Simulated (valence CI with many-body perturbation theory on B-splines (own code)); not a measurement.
## Rg⁷⁸⁺: electric-dipole lines

Computed by relativistic CI+MBPT: five valence electrons over a frozen Dirac-Fock core [Ar] 3d10, radial functions for each j: 11 s, 11 p, 10 d, 8 f, 5 g, 2 h, with the one-electron correlation potential Σ1, the two-electron term Σ2, the three-electron term Σ3, Breit, model QED; selected CI, second order for the rest, scaled by the run's own slope (own B-spline code, finite nucleus).

No measured spectrum was set against this ion. As an estimate, large intervals hold to a few tenths of a per cent, small ones and those within an open d or f shell to about a per cent. Among the levels kept, up to 2300 cm⁻¹ of a level comes from second order outside the variational space, and about a tenth of that is noise between levels of different J, which matters for small intervals. The start configuration was taken from a lighter ion of the sequence.

Lines 201 to 250 of 572 in falling wavelength, among levels below 18397 × 10³ cm⁻¹, chosen from the strongest by gf and those to the six lowest levels. Wavelengths and rates use the calculated energies. Electric multipoles are in the length gauge, E1 and E2 with the static RPA response of the core. Weak lines are less certain than strong ones. Lines between different terms over intervals too small for the method are left out, as are lines whose strength nearly cancels. The highest levels of a list are the least certain.

Levels are named by their leading jj configuration (3d3/2^4 stands for four electrons in 3d with j = 3/2), which in mixed levels can hold well under half, so a name can repeat and another be missing. Letters in brackets count levels of one name in rising energy.

```
λ vac (nm)                                Upper                               Lower   A (s⁻¹)  S (a.u.) with core polarisation  S without
     3.223   (4s^2 4p1/2 4d5/2 4f7/2) J=3/2 [b]          (4s^2 4p1/2 4d5/2^2) J=5/2  2.43e+11                         1.61e-02   1.66e-02
     3.220   (4s^2 4p1/2 4p3/2 4f7/2) J=9/2 [a]  (4s^2 4p1/2 4p3/2 4d5/2) J=7/2 [a]  9.24e+11                         1.52e-01   1.58e-01
     3.210   (4s 4p1/2^2 4d3/2 4f7/2) J=7/2 [b]  (4s 4p1/2^2 4d3/2 4d5/2) J=7/2 [a]  8.52e+10                         1.11e-02   1.15e-02
     3.203   (4s^2 4p1/2 4p3/2 4f7/2) J=5/2 [b]  (4s^2 4p1/2 4p3/2 4d5/2) J=5/2 [a]  2.80e+11                         2.72e-02   2.82e-02
     3.200   (4s^2 4p1/2 4p3/2 4f7/2) J=7/2 [a]  (4s^2 4p1/2 4p3/2 4d5/2) J=7/2 [a]  1.15e+11                         1.48e-02   1.53e-02
     3.194   (4s 4p1/2^2 4p3/2 4f7/2) J=9/2 [b]  (4s 4p1/2^2 4p3/2 4d5/2) J=7/2 [a]  1.87e+11                         3.01e-02   3.12e-02
     3.181   (4s 4p1/2^2 4p3/2 4f7/2) J=9/2 [a]      (4s 4p1/2^2 4p3/2 4d5/2) J=9/2  1.96e+11                         3.12e-02   3.23e-02
     3.159       (4s^2 4p1/2 4p3/2 4f7/2) J=3/2  (4s^2 4p1/2 4p3/2 4d5/2) J=3/2 [a]  2.45e+11                         1.53e-02   1.58e-02
     3.158   (4s^2 4p1/2 4p3/2 4f7/2) J=7/2 [b]  (4s^2 4p1/2 4p3/2 4d5/2) J=7/2 [a]  8.21e+10                         1.02e-02   1.06e-02
     3.058       (4s^2 4p1/2 4p3/2 4d3/2) J=7/2          (4s^2 4p1/2^2 4f5/2) J=5/2  6.71e+08                         7.58e-05   7.96e-05
     2.863   (4s^2 4p1/2 4d5/2 4f5/2) J=9/2 [b]  (4s^2 4p1/2 4p3/2 4f7/2) J=7/2 [a]  1.72e+11                         1.99e-02   2.06e-02
     2.765           (4s 4p1/2^2 4d5/2^2) J=5/2  (4s 4p1/2^2 4p3/2 4d5/2) J=3/2 [b]  7.75e+11                         4.85e-02   5.03e-02
     2.761   (4s 4p1/2^2 4d3/2 4d5/2) J=7/2 [b]  (4s 4p1/2^2 4p3/2 4d3/2) J=5/2 [b]  3.76e+11                         3.12e-02   3.24e-02
     2.750   (4s 4p1/2^2 4p3/2 4d5/2) J=3/2 [a]          (4s 4p1/2^2 4p3/2^2) J=3/2  8.36e+11                         3.43e-02   3.56e-02
     2.749   (4s^2 4p1/2 4d5/2 4f5/2) J=9/2 [a]      (4s^2 4p1/2 4p3/2 4f5/2) J=9/2  1.40e+11                         1.43e-02   1.49e-02
     2.744   (4s^2 4p1/2 4d5/2 4f5/2) J=7/2 [a]      (4s^2 4p1/2 4p3/2 4f5/2) J=9/2  1.16e+11                         9.47e-03   9.83e-03
     2.744   (4s^2 4p1/2 4d3/2 4f7/2) J=7/2 [b]  (4s 4p1/2^2 4p3/2 4d5/2) J=5/2 [b]  3.04e+11                         2.48e-02   2.57e-02
     2.738  (4s^2 4p1/2 4d5/2 4f7/2) J=11/2 [a]  (4s^2 4p1/2 4p3/2 4f7/2) J=9/2 [b]  1.58e+11                         1.92e-02   2.00e-02
     2.735           (4s 4p1/2^2 4d5/2^2) J=9/2  (4s 4p1/2^2 4p3/2 4d5/2) J=7/2 [b]  1.07e+12                         1.08e-01   1.12e-01
     2.733   (4s 4p1/2^2 4d3/2 4d5/2) J=5/2 [b]  (4s 4p1/2^2 4p3/2 4d3/2) J=5/2 [b]  4.56e+11                         2.75e-02   2.86e-02
     2.731   (4s^2 4p1/2 4d3/2 4f5/2) J=3/2 [a]          (4s^2 4p1/2 4d3/2^2) J=3/2  4.46e+11                         1.79e-02   1.86e-02
     2.720           (4s^2 4p1/2 4d5/2^2) J=3/2      (4s^2 4p1/2 4p3/2 4d5/2) J=1/2  1.20e+12                         4.78e-02   4.96e-02
     2.719           (4s 4p1/2^2 4d5/2^2) J=3/2  (4s 4p1/2^2 4p3/2 4d5/2) J=5/2 [b]  5.31e+11                         2.11e-02   2.19e-02
     2.719           (4s^2 4p3/2^2 4d5/2) J=1/2                (4s^2 4p3/2^3) J=3/2  9.72e+11                         1.93e-02   2.00e-02
     2.718           (4s 4p1/2^2 4d5/2^2) J=7/2  (4s 4p1/2^2 4p3/2 4d5/2) J=5/2 [b]  2.85e+12                         2.26e-01   2.35e-01
     2.714   (4s 4p1/2^2 4d3/2 4d5/2) J=7/2 [a]      (4s 4p1/2^2 4p3/2 4d3/2) J=7/2  3.13e+11                         2.47e-02   2.56e-02
     2.711   (4s^2 4p1/2 4d3/2 4d5/2) J=7/2 [a]      (4s^2 4p1/2 4p3/2 4d3/2) J=7/2  5.15e+11                         4.06e-02   4.21e-02
     2.711           (4s^2 4p1/2 4d5/2^2) J=7/2  (4s^2 4p1/2 4p3/2 4d5/2) J=7/2 [b]  1.75e+11                         1.38e-02   1.43e-02
     2.711   (4s^2 4p1/2 4d5/2 4f7/2) J=7/2 [a]  (4s^2 4p1/2 4p3/2 4f7/2) J=7/2 [b]  3.08e+11                         2.42e-02   2.51e-02
     2.709   (4s^2 4p1/2 4d5/2 4f7/2) J=3/2 [a]      (4s^2 4p1/2 4p3/2 4f7/2) J=3/2  1.31e+12                         5.16e-02   5.35e-02
     2.708   (4s^2 4p1/2 4d5/2 4f5/2) J=9/2 [b]  (4s^2 4p1/2 4d3/2 4d5/2) J=7/2 [b]  3.26e+12                         3.20e-01   3.32e-01
     2.701   (4s^2 4p1/2 4d5/2 4f7/2) J=9/2 [a]  (4s^2 4p1/2 4p3/2 4f7/2) J=9/2 [b]  1.13e+12                         1.10e-01   1.14e-01
     2.698           (4s^2 4p1/2 4d5/2^2) J=5/2  (4s^2 4p1/2 4p3/2 4d5/2) J=3/2 [b]  1.32e+12                         7.71e-02   8.00e-02
     2.696      (4s^2 4p1/2 4d5/2 4f7/2) J=13/2     (4s^2 4p1/2 4p3/2 4f7/2) J=11/2  1.88e+12                         2.55e-01   2.65e-01
     2.694   (4s^2 4p1/2 4d5/2 4f5/2) J=7/2 [b]  (4s^2 4p1/2 4d3/2 4d5/2) J=5/2 [b]  2.17e+12                         1.67e-01   1.74e-01
     2.694           (4s 4p1/2^2 4d5/2^2) J=3/2  (4s 4p1/2^2 4p3/2 4d5/2) J=3/2 [b]  8.82e+11                         3.40e-02   3.53e-02
     2.693           (4s^2 4p1/2 4d5/2^2) J=9/2  (4s^2 4p1/2 4p3/2 4d5/2) J=7/2 [b]  3.43e+12                         3.31e-01   3.43e-01
     2.692   (4s^2 4p1/2 4d5/2 4f7/2) J=9/2 [a]  (4s^2 4p1/2 4p3/2 4f7/2) J=7/2 [b]  5.37e+11                         5.18e-02   5.37e-02
     2.691   (4s^2 4p1/2 4d5/2 4f7/2) J=5/2 [a]  (4s^2 4p1/2 4p3/2 4f7/2) J=5/2 [b]  1.34e+12                         7.71e-02   8.00e-02
     2.690       (4s^2 4p1/2 4d3/2 4d5/2) J=9/2      (4s^2 4p1/2 4p3/2 4d3/2) J=7/2  3.90e+11                         3.75e-02   3.89e-02
     2.690   (4s 4p1/2^2 4d3/2 4d5/2) J=5/2 [b]  (4s 4p1/2^2 4p3/2 4d3/2) J=3/2 [b]  5.44e+11                         3.14e-02   3.25e-02
     2.690   (4s^2 4p1/2 4d5/2 4f7/2) J=9/2 [a]     (4s^2 4p1/2 4p3/2 4f7/2) J=11/2  1.10e+11                         1.06e-02   1.10e-02
     2.690           (4s^2 4p1/2 4d5/2^2) J=7/2  (4s^2 4p1/2 4p3/2 4d5/2) J=5/2 [b]  3.71e+12                         2.85e-01   2.96e-01
     2.687   (4s^2 4p1/2 4d5/2 4f7/2) J=7/2 [a]  (4s^2 4p1/2 4p3/2 4f7/2) J=5/2 [a]  9.26e+11                         7.09e-02   7.37e-02
     2.687   (4s^2 4p1/2 4d5/2 4f5/2) J=5/2 [b]  (4s^2 4p1/2 4d3/2 4d5/2) J=3/2 [b]  1.17e+12                         6.73e-02   6.98e-02
     2.684   (4s^2 4p1/2 4d3/2 4f5/2) J=3/2 [a]          (4s^2 4p1/2 4d3/2^2) J=1/2  2.40e+11                         9.16e-03   9.50e-03
     2.684  (4s^2 4p1/2 4d5/2 4f7/2) J=11/2 [a]  (4s^2 4p1/2 4p3/2 4f7/2) J=9/2 [a]  1.99e+12                         2.28e-01   2.37e-01
     2.684   (4s^2 4p1/2 4p3/2 4f5/2) J=5/2 [b]  (4s^2 4p1/2 4p3/2 4d3/2) J=5/2 [b]  5.01e+11                         2.87e-02   2.98e-02
     2.683   (4s^2 4p1/2 4p3/2 4d5/2) J=5/2 [a]          (4s^2 4p1/2 4p3/2^2) J=5/2  1.02e+12                         5.82e-02   6.04e-02
     2.682           (4s 4p1/2^2 4d5/2^2) J=5/2  (4s 4p1/2^2 4p3/2 4d5/2) J=7/2 [b]  1.85e+11                         1.06e-02   1.10e-02
```

A run of the calculation behind this needed 4.9 min (wall time) on one thread of Arm Neoverse V2. The host was shared with other jobs, which can slow a run.
